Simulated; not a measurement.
Consider the ligand exchange at the Si–C bond: `F[SiH2][CH2][GeH3]` + `N[SiH2][SiH3]` → `F[SiH2]N[SiH2][SiH3]` + `[CH3][GeH3]`.

Program: an electronic-structure code. Geometries: PBE0-D4/def2-TZVP. ΔE: electronic, gas phase. CCSD(T)/CBS is the MP2 limit (def2-TZVPP, def2-QZVPP) plus CCSD(T) − MP2 in def2-TZVPP, frozen cores. This one scheme is used for every species. DFT in def2-TZVPP. B3LYP here is the variant with VWN-RPA as its local correlation; programs differ in this. For Ge outer-core shells are correlated without core-valence functions, which leaves a few kJ/mol of doubt a bond. Scalar relativity is left out up to krypton. One conformer a species, not always the lowest.

Question: Is it downhill or uphill in electronic energy at CCSD(T)/CBS, and by how much? (Estimate.)

Answer: The calculation gave: Downhill: ΔE = -16.8 kcal/mol.

Question: What do these levels give: B3LYP-D4, ωB97X-V, ωB97M-V, CCSD/def2-TZVPP, MP2/def2-QZVPP, SCS-MP2/def2-QZVPP? (Best estimate.)

Answer: the program gave: B3LYP-D4 -17.7, ωB97X-V -16.7, ωB97M-V -16.8, CCSD/def2-TZVPP -17.3, MP2/def2-QZVPP -17.1, SCS-MP2/def2-QZVPP -17.5 kcal/mol.

Largest T1 diagnostic among the species: 0.012.

In def2-TZVPP, CCSD(T) changes the Hartree–Fock value by +1.7 kcal/mol (the triples alone add +0.1 kcal/mol) and MP2 changes it by +1.5 kcal/mol.

Wall times of runs on species here (8 to 13 atoms): PBE0-D4/def2-TZVPP single point (4 runs), 2.7 to 7.5 s each; PBE0-D4/def2-TZVP vibrational analysis (2 runs), 84 s to 2.2 min each. They ran on 2 to 4 threads of Arm Neoverse V2 (where recorded). Some hosts were shared, so the times are rough. The program was a development build.
